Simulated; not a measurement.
Task: Sg, configuration [Rn] 5f14 6d4 7s2 (the NIST ground configuration). All-electron calculation, Dirac Kohn-Sham, PBE, spin-unpolarised, spherical densities, finite nucleus; open shells fill j = l - 1/2 first; Fermi nuclear charge, rms radius 5.97 fm (estimated from 0.836 A^(1/3) + 0.57 fm). Program: a radial shooting solver on a logarithmic mesh with Libxc functionals. Some entries of the table are withheld. Estimate them.

orbital,occ.,eigenvalue (eV),<1/r> (bohr^-1)
1s1/2,2,-165114.9,162.6
2s1/2,2,-32670.11,42.71
2p1/2,2,-31739.27,42.99
2p3/2,4,-23768.58,26.91
3s1/2,2,-8607.007,15.19
3p1/2,2,-8161.577,15.16
3p3/2,4,-6258.955,10.88
3d3/2,4,-5560.697,10.79
3d5/2,6,-5213.847,10.07
4s1/2,2,-2372.459,6.495
4p1/2,2,-2159.298,6.403
4p3/2,4,-1629.544,4.944
4d3/2,4,-1295.808,4.774
4d5/2,6,-1205.506,4.522
4f5/2,6,(1),(2)
4f7/2,8,(3),(4)
5s1/2,2,-573.6808,2.978
5p1/2,2,-481.8648,2.871
5p3/2,4,-337.5146,2.304
5d3/2,4,-203.5110,2.091
5d5/2,6,-182.5337,1.987
6s1/2,2,-88.7359,1.266
6p1/2,2,-59.0339,1.145
6p3/2,4,-34.1264,0.8958
5f5/2,6,-30.1923,1.540
5f7/2,8,-26.4987,1.496
7s1/2,2,-6.5245,0.4166
6d3/2,4,-3.9955,0.5739
6d5/2,0,-2.6899,0.5170

Result: 
(1) 4f5/2 eigenvalue (eV): -766.1495
(2) 4f5/2 <1/r> (bohr^-1): 4.298
(3) 4f7/2 eigenvalue (eV): -740.2384
(4) 4f7/2 <1/r> (bohr^-1): 4.203

The calculation behind this took 5.7 s on one thread (processor not recorded).
